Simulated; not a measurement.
Input:
A basis named .json is the Basis Set Exchange file of that set.

Input:
```yaml
crystal:
  periodic: [false, false, false]
  atoms:
    - {symbol: La, position_ang: [-0.00000000, -0.00000000, -0.58607313]}
    - {symbol: Cl, position_ang: [0.00000000, 0.00000000, 1.96506871]}
basis:
  gaussian:
    orbitals: def2-TZVPP
    fitting: {mean_field: def2-universal-jkfit, correlation: def2-TZVPP-RIFIT.json}
magnetization: {spin_polarized: false}
correlation: {method: mp2, electrons: outside_noble_gas}
```

### Question
What final total energy does it print?

### Answer
-490.93122 Eh (RI-MP2/def2-TZVPP). The basis has 98 functions.
